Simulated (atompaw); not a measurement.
PBEsol PAW (atompaw) dataset for silver, scalar-relativistic all-electron reference.

```json
{"Element": "silver (Ag)", "Generator": "atompaw 4.2.0.5", "Type": "PAW", "Functional": "PBEsol", "Relativity": "scalar-relativistic", "Frozen core": "[Ar] 3d10", "Valence charge": "19", "Reference configuration": "4s2 4p6 4d10 5s1 5p0", "Partial waves": "4s (bound): rc 1.15 bohr; 5s (bound): rc 1.70 bohr; 4p (bound): rc 1.10 bohr; 5p (bound, empty): rc 1.70 bohr; 4d (bound): rc 1.70 bohr; 4d channel at 2.9 Ry: rc 1.70 bohr", "Local potential": "bessel scheme, radius 1.45 bohr", "Core correction": "smooth core density matched at 1.10 bohr", "Augmentation charge": "besselshape compensation charge, radius 1.45 bohr; PAW radius 1.70 bohr; waves and projectors: custom rrkj gramschmidtortho"}
```

All-electron outer shells of the reference configuration (PBEsol, scalar-relativistic, ld1.x):

| shell | level (eV) | outermost node (bohr) | outermost maximum (bohr) |
| --- | --- | --- | --- |
| 3p | -557.22 | 0.15 | 0.32 |
| 3d | -358.49 | – | 0.27 |
| 4s | -94.97 | 0.44 | 0.82 |
| 4p | -58.51 | 0.44 | 0.87 |
| 4d | -7.45 | 0.43 | 1.04 |
| 5s | -4.42 | 1.11 | 2.49 |
| 5p | -0.67 | 1.25 | 3.76 |

(1) Does this generation succeed?

## Answers

(1) No. atompaw 4.2.0.5 stopped with "atompaw: The overlap operator has at least one negative eigenvalue!": the overlap operator built from these waves and projectors is not positive definite.

The atompaw run behind this lasted 6 s of wall time on one thread (processor not recorded).
